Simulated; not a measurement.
`CB(C)[SiH2]F` → `CBC` + `F[SiH]` at 500 K and 1 bar (silylene formation by 1,1-elimination).

Isolated molecules relaxed with PBE0-D4/def2-TZVP; ΔE leaves out vibrations. CCSD(T)/CBS adds triple-zeta CCSD(T) − MP2 to the extrapolated MP2 energy (def2 sets, frozen cores). This one scheme is used for every species. One conformer a species, not always the lowest.

| species | CCSD(T)/CBS energy (Eh) | H − E (kJ/mol) | S (J/(mol·K)) |
| --- | --- | --- | --- |
| `CB(C)[SiH2]F` | -494.64628 | 306.8 | 446.8 |
| `CBC` | -105.11307 | 257.4 | 335.4 |
| `F[SiH]` | -389.46371 | 40.7 | 260.3 |

H − E and S are ideal-gas, rigid-rotor, harmonic terms from PBE0-D4/def2-TZVP, for one conformer and one mirror image of each species. 1 Eh = 2625.50 kJ/mol, R = 8.31446 J/(mol·K).

Problem. By hand: ΔE, ΔH, ΔS and ΔG.

Solution. ΔE = (-105.11307) + (-389.46371) − (-494.64628) = 0.06950 Eh = 182.5 kJ/mol. Δ(H − E) = 257.4 + 40.7 − 306.8 = -8.7, so ΔH = 173.8 kJ/mol. ΔS = 335.4 + 260.3 − 446.8 = 148.9 J/(mol·K). ΔG = 173.8 − 500 × (148.9)/1000 = 99.4 kJ/mol.

Problem. By hand: the equilibrium constant, and the temperature at which ΔG would vanish if ΔH and ΔS stayed fixed.

Solution. log₁₀ K = −ΔG/(RT ln 10) = -10.4. ΔG = 0 at ΔH/ΔS = 1167 K.

The number of gas molecules changes by +1, which sets the sign of ΔS. A doubt of 5 kJ/mol in ΔE shifts log₁₀ K by 0.5 here. Other conformers and mirror images would add mixing entropy, several J/(mol·K) or more a flexible species. Modes under 60 cm⁻¹, often nearly free rotors, make the harmonic entropy too high. These are equilibria of isolated gas molecules and say nothing of rates. Largest T1 diagnostic: 0.015 (customary marks: 0.02 for closed shells, 0.045 for open ones).

Wall-clock times of runs on species here (3 to 13 atoms): PBE0-D4/def2-TZVP relaxation (3 runs), 3 to 31 s each; PBE0-D4/def2-TZVP vibrational analysis (3 runs), 3.7 s to 2.1 min each. They ran on 2 to 4 threads of Intel Xeon Platinum 8488C (where recorded). Some hosts were shared, so the times are rough. The program was a development build.
